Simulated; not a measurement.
Task: Charge is removed step by step from the 3s1/2 level of the chromium ion Cr+, starting from [Ar] 3d5. Code: a radial shooting solver on a logarithmic mesh with Libxc functionals. Model: Dirac Kohn-Sham, PBE, spin-unpolarised, spherical densities, finite nucleus; open shells fill j = l - 1/2 first; Fermi nuclear charge, rms radius 3.6452 fm. At the starting occupation the eigenvalue is -80.928 eV. Estimate the energy to remove one whole electron from this level, the eigenvalue at the end, and how far E(n) bends from a straight line.

Result: Delta-SCF 88.477 eV; final eigenvalue -96.689 eV; the deviation from the straight line is -1.977 eV at 0.5 electron removed, the largest on the grid computed. Slater's transition state (half an electron removed) gives 88.313 eV. Integrating minus the eigenvalue over the occupation (Janak's theorem) gives 88.477 eV. The mean slope of the eigenvalue, de/dn, is 15.8 eV per electron.

Time and hardware: 9 timed runs behind this took 0.08 to 0.1 s of wall time each (median 0.09 s), on one thread (processor not recorded).
